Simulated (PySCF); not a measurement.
Species: C5H6F2.
Geometry (PBE0-D3(BJ)/def2-SVP, Å), atoms numbered from 1 in this order:
```
atom  x, y, z in Å
C1    -1.4604   -0.1284   -0.6559
C2    -0.5626   -0.2416    0.5502
F3    -1.0082    0.6080    1.5174
F4    -0.6485   -1.4962    1.0628
C5     0.8588    0.0709    0.2675
C6     2.0980   -0.2981    0.1856
C7     1.8149    1.1323   -0.1775
H8    -2.4931   -0.3382   -0.3442
H9    -1.1553   -0.8540   -1.4212
H10   -1.4054    0.8861   -1.0718
H11    2.8564   -1.0691    0.2889
H12    2.0868    1.9386    0.5211
H13    1.8395    1.4423   -1.2347
```

The closed-shell ground state was solved at several levels (PySCF, density fitting, gas phase, non-relativistic).

```tsv
level	basis functions	HOMO (eV)	LUMO (eV)	gap (eV)	dipole (D)
LDA/pcSseg-1	149	-6.52	-1.68	4.84	2.02
KT2/pcSseg-1	149	-6.39	-1.39	5.00	1.95
PBE0/6-31G	75	-7.47	-0.09	7.38	2.32
B97-D/pcSseg-1	149	-6.35	-1.29	5.06	1.95
PBE0/STO-3G	41	-5.26	3.08	8.34	1.00
OPBE/pcSseg-1	149	-6.34	-1.27	5.07	1.86
mPW1PW91/pcSseg-1	149	-7.60	-0.36	7.24	2.10
```

Estimate the row for PBE/pcSseg-1, a basis of 149 functions; the other rows only guide the guess.

HOMO -6.37 eV, LUMO -1.40 eV, gap 4.97 eV, dipole 1.89 D.

Over all these levels, which gives the widest orbital gap and which the narrowest?

PBE0/STO-3G (global hybrid, 25 % exact exchange) has the widest, 8.34 eV, and LDA/pcSseg-1 (LDA) the narrowest, 4.84 eV. Functional and basis both differ between the two, so the spread mixes both effects.

How far do the dipole and the HOMO energy spread over the levels?

The dipole runs from 1.00 to 2.32 D (mean 1.89 D) and the HOMO from -7.60 to -5.26 eV.

One conformer stands for the species.

Run times: 8 timed runs behind this (inputs of 13 atoms) took 3.5 to 19 s of wall time each (median 16 s), on one thread of Arm Neoverse V2. Of these: PBE0/STO-3G NMR shielding, 3.5 s; PBE0/6-31G NMR shielding, 6.7 s; LDA/pcSseg-1 NMR shielding, 14 s; B97-D/pcSseg-1 NMR shielding, 18 s; PBE/pcSseg-1 NMR shielding, 18 s; KT2/pcSseg-1 NMR shielding, 19 s. This isn't a like-for-like benchmark. The hosts were shared, so the times are rough.
